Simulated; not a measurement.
Ideal-gas functions of CH4FSSi, SMILES `C[SiH](F)[S]` radical at 298.15 K and 1 bar, from a frequency run at PBE0-D4/def2-TZVP.

Molar mass 95.19 g/mol, point group C1 (symmetry number 1), electronic degeneracy 2, moments of inertia 81.121, 154.592, 212.411 u Å². Harmonic wavenumbers (cm⁻¹, unscaled): 141, 163, 235, 264, 495, 608, 690, 755, 828, 870, 911, 1270, 1440, 1445, 2218, 3056, 3143, 3154.

Use S(trans) = R[1.5 ln M + 2.5 ln T − 1.1517]; rotational temperatures θ = 24.2544 K / I; S(rot) = R[ln(√π/σ · √(T³/θAθBθC)) + 1.5]; for each mode x = 1.438777 ν̃/T, S = R[x/(eˣ − 1) − ln(1 − e⁻ˣ)] and H = RT x/(eˣ − 1); 1 cm⁻¹ = 0.0119627 kJ/mol; R = 8.31446 J/(mol·K).

Problem. By hand: the entropy, in J/(mol·K).

Solution. Translation 165.7. Rotation: θ = 0.299, 0.1569, 0.1142 K, giving 110.0. Vibration, mode by mode: 11.67, 10.52, 7.70, 6.84, 2.81, 1.82, 1.33, 1.03, 0.78, 0.66, 0.56, 0.13, 0.06, 0.06, 0.00, 0.00, 0.00, 0.00, in all 46.0. Electronic 5.8. Sum 327.5 J/(mol·K).

Problem. By hand: H − E and G − E in kJ/mol, counted from the electronic energy.

Solution. Zero-point energy ½ × 21686 × 0.0119627 = 129.7; thermal vibration 8.0; translation, rotation and pV give 4 RT = 9.9. H − E = 147.6 kJ/mol, and G − E = 147.6 − 298.15 × 327.5/1000 = 50.0 kJ/mol.

Vibration gives 14 % of the entropy, 11.7 J/(mol·K) of it from the mode under 150 cm⁻¹: soft modes count most, and the harmonic formula is weakest for them. The sum counts one conformer and one mirror image; others add a mixing term.

Wall-clock times of runs on this molecule (8 atoms): PBE0-D4/def2-TZVP relaxation, 37 s; PBE0-D4/def2-TZVP vibrational analysis, 93 s. They ran on 4 threads of Arm Neoverse V1. The hosts were shared, so the times are rough. The program was a development build.
